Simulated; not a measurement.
Trial structure: GeH3O4 (intended: SMILES [O][Ge]([OH])([OH])[OH]), torsions set: O3-Ge2-O4-H7 = 0 deg, O3-Ge2-O5-H8 = 90 deg.

```xyz
8

O     -1.7096     0.9182     0.2392
Ge    -0.1929     0.2483     0.2527
O     -0.6341    -0.7370    -1.1686
O      1.1690     1.1992    -0.1707
O      0.2483    -0.7536     1.5546
H     -1.5583    -0.9810    -1.2538
H      1.5013     1.0892    -1.0609
H      1.1762    -0.9830     1.6078
```
Charge 0, spin multiplicity 2.

Method: PBE0/def2-TZVP, unrestricted as run.

After 12 energy evaluations the energy has fallen by 49.8 kJ/mol and the intended bonds are there. The end point (C1): minimum. The set torsions now read 33, 105°.

Final geometry:
```xyz
8

O     -1.6208     1.1051     0.5111
Ge    -0.1709     0.1323     0.1320
O     -0.6048    -0.7421    -1.3288
O      1.3015     1.0125    -0.2184
O      0.1419    -0.8174     1.5658
H     -1.4830    -1.1308    -1.2879
H      1.3531     1.3083    -1.1312
H      1.0829    -0.8676     1.7576
```

At the end point <S²> = 0.75. Bonds are judged by distance (1.2 times the sum of covalent radii, 1.32 for bridging hydrogen, 1.5 where pieces are held stiffly; atoms across a flat four-ring of two O, N, S or halogen bridges, and doubly bridged s-block atoms, are not joined).
